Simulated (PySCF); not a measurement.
# Small edits and their spectra

Starting compound: `[SiH3]CCc1ncco1`, C5H9NOSi.

¹H NMR (400 MHz, computed): δ 7.61 (m, 1H), 7.35 (m, 1H), 3.57 (t, 3H), 3.11 (t, 2H), 1.21 (m, 2H). ¹³C{¹H} NMR (computed): δ 170.8 (C), 142.8 (CH), 136.3 (CH), 29.6 (CH2), 12.3 (CH2).

Computed data (PySCF 2.14.0 with density-fitted response routines): coordinates at the GFN2-xTB level, σ from GIAO-PBE0/pcSseg-1. One computed conformer, in vacuum, equivalent nuclei averaged, non-relativistic.

δ = σ(ref) − σ, references computed at the same level: ¹H (σref 31.72) and ¹³C (σref 186.93) vs TMS. Where no couplings were computed, multiplicities follow the n + 1 count of equivalent neighbours, and m marks all less simple cases (inequivalent or close neighbours, rings, F or P nearby). Shifts are as computed. Against solution values, carbons near 30 ppm lie about +3 ppm off and those near 130 ppm about +5 ppm. Of 1211 compounds with measured shifts, 218 miss one by over three times the rms of a fit or turn the order of signals round; such compounds aren't used in these exercises.

Question: What are the spectra after this edit: C replaced by Si, giving `[SiH3][SiH2]Cc1ncco1`?

Answer: ¹H NMR (400 MHz, computed): δ 7.49 (m, 1H), 7.27 (m, 1H), 4.16 (m, 2H), 3.87 (t, 3H), 2.38 (t, 2H). ¹³C{¹H} NMR (computed): δ 172.3 (C), 142.5 (CH), 134.1 (CH), 11.9 (CH2).

Question: What are the spectra after this edit: H on C replaced by vinyl, giving `C=Cc1cnc(CC[SiH3])o1`?

Answer: ¹H NMR (400 MHz, computed): δ 7.05 (s, 1H), 6.74 (m, 1H), 6.14 (m, 1H), 5.51 (m, 1H), 4.06 (t, 3H), 3.12 (t, 2H), 1.09 (m, 2H). ¹³C{¹H} NMR (computed): δ 169.4 (C), 157.7 (C), 134.6 (CH), 129.9 (CH), 120.4 (CH2), 30.2 (CH2), 8.4 (CH2).

Run times: 3 timed runs behind this (PBE0/pcSseg-1 NMR shielding; inputs of 17 to 21 atoms) took 18 to 55 s of wall time each, on one thread of various AMD EPYC and Arm Neoverse processors. The hosts were shared, so the times are rough.
